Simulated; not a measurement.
Relaxation of a periodic cell of 19 atoms, B₉SeN₉ (surface hBN monolayer, adsorbate Se), to a largest force component of 0.03 eV/Å in at most 60 steps.

Method: DFT PBE, scalar-relativistic, plane waves, PAW. Settings: cutoff 420 eV, k mesh 2x2x1, gaussian smearing 0.05 eV, no spin polarisation.

```xyz
19
Lattice="7.5300 0.0000 0.0000 -3.7650 6.5212 0.0000 0.0000 0.0000 12.0000" Properties=species:S:1:pos:R:3
B 0.000 0.000 1.000
N 1.255 0.725 1.000
B -1.255 2.174 1.000
N 0.000 2.898 1.000
B -2.510 4.347 1.000
N -1.255 5.072 1.000
B 2.510 0.000 1.000
N 3.765 0.725 1.000
B 1.255 2.174 1.000
N 2.510 2.898 1.000
B 0.000 4.347 1.000
N 1.255 5.072 1.000
B 5.020 0.000 1.000
N 6.275 0.725 1.000
B 3.765 2.174 1.000
N 5.020 2.898 1.000
B 2.510 4.347 1.000
N 3.765 5.072 1.000
Se 5.048 3.618 2.970
```

Problem. Where does it end, and by what steps?

Solution. It converged. Limits of this set-up: slab without dipole correction. After 7 steps the energy has fallen by 1.119 eV; Se19 moved furthest, 0.73 Å.

| step | energy less start (eV) | largest force component (eV/Å) | accepted |
| --- | --- | --- | --- |
| 0 | 0.0000 | 2.432 | yes |
| 1 | -0.7959 | 1.534 | yes |
| 2 | -0.9998 | 0.643 | yes |
| 3 | -1.0580 | 0.638 | yes |
| 4 | -1.0836 | 0.315 | yes |
| 5 | -1.1159 | 0.166 | yes |
| 6 | -1.1188 | 0.040 | yes |
| 7 | -1.1189 | 0.005 | yes |

```xyz
19
Lattice="7.5300 0.0000 0.0000 -3.7650 6.5212 0.0000 0.0000 0.0000 12.0000" Properties=species:S:1:pos:R:3
B 0.002 0.038 0.951
N 1.256 0.762 0.960
B -1.218 2.191 1.080
N 0.006 2.937 0.956
B -2.509 4.426 1.081
N -1.250 5.113 0.956
B 2.510 0.038 0.951
N 3.765 0.758 0.956
B 1.256 2.210 0.951
N 2.507 2.937 0.956
B 0.003 4.386 0.948
N 1.256 5.110 0.920
B 5.021 0.036 0.948
N 6.278 0.758 0.956
B 3.731 2.191 1.080
N 5.021 2.936 1.178
B 2.510 4.386 0.948
N 3.763 5.113 0.956
Se 5.021 2.937 3.239
```

Time of the run: 48 s on 1 thread of Arm Neoverse V2, with other jobs on the host, peak memory 0.7 GiB.
